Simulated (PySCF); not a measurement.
# Removing the step error of a finite difference

System: CH$_{4}$BCl$_{2}$FO, singlet, at a GFN2-xTB geometry. Level: PBE/6-31G, polarisability run with PySCF. Sums are taken with unrounded values, so a last digit can differ.

Second differences of the energy in a field along z gave a polarisability along z of 49.272 bohr³ at step 0.02 and 49.712 bohr³ at step 0.05 (atomic units).

Problem. Extrapolate to zero step.

Solution. The leading error of a symmetric difference goes as h², so A(h) = A0 + c h². Then c = (49.712 - (49.272))/(0.05² - 0.02²) = 209 (atomic units) and A0 = 49.272 - c × 0.02² = 49.188 bohr³. The analytic value from the same program and level is 49.193 bohr³: the smaller step missed it by 0.079, the extrapolation by -0.005.
